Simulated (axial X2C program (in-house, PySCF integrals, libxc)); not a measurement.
# How the levels of NoH⁺ (f13 s1 orbitals) move with the bond length

Calculated with an in-house all-electron X2C program for linear molecules (integrals from PySCF): two-component X2C with atomic mean-field Coulomb and Gaunt terms, basis No dyall-v3z, H dyall-v3z (cores contracted in-house). Orbitals come from Hartree–Fock averaged over the configuration No f13 s1; CI then distributes these electrons over the f, s shells of No.

At R = 1.906 Å:

| Ω | energy (cm⁻¹) | g∥ | configuration |
| --- | --- | --- | --- |
| 0 | 0 | 0.00 | 100% f13 s1 |
| 1 | 168 | 3.09 | 100% f13 s1 |
| 0 | 755 | 0.00 | 95% f13 s1 |
| 2 | 1033 | 5.40 | 100% f13 s1 |
| 1 | 1611 | 1.60 | 100% f13 s1 |
| 3 | 1809 | 7.70 | 100% f13 s1 |
| 2 | 2123 | 3.81 | 100% f13 s1 |
| 4 | 2638 | 9.98 | 100% f13 s1 |
| 3 | 3161 | 6.06 | 100% f13 s1 |
| 0 | 9892 | 0.00 | 92% f14 + 8% f13 s1 |

g∥ is the magnitude of 2⟨Lz + ge Sz⟩ for the +Ω component. The lowest 14 levels at most are listed.

At R = 2.249 Å:

| Ω | energy (cm⁻¹) | g∥ | configuration |
| --- | --- | --- | --- |
| 0 | 0 | 0.00 | 100% f13 s1 |
| 1 | 132 | 2.98 | 100% f13 s1 |
| 2 | 673 | 5.39 | 100% f13 s1 |
| 0 | 831 | 0.00 | 98% f13 s1 |
| 1 | 1207 | 1.68 | 100% f13 s1 |
| 3 | 1327 | 7.69 | 100% f13 s1 |
| 2 | 1639 | 3.82 | 100% f13 s1 |
| 4 | 2020 | 9.98 | 100% f13 s1 |
| 3 | 2498 | 6.06 | 100% f13 s1 |
| 0 | 8579 | 0.00 | 98% f14 |

The lowest level lies 3853 cm⁻¹ above the lowest at the first distance.

Q: How does the gap from the lowest to the fifth level change between the two distances?

A: From 1611 to 1207 cm⁻¹, a factor of 0.75.

Dynamic correlation is missing, so gaps between terms are too wide and other configurations may lie lower; the lowest level listed is that of this model, not necessarily the ground state. At most 4 roots were kept for each Ω > 0 (twice that for Ω = 0) within 2.2 eV of the lowest, so higher up levels can be missing between those listed; levels with Ω > 0 are doubly degenerate and listed once, Ω = 0 levels singly.

Of two timed runs behind this (inputs of 2 atoms), the shorter took 2 s of wall time and the longer 2.8 s, on one thread of Arm Neoverse N1. The hosts were shared, so the times are rough.
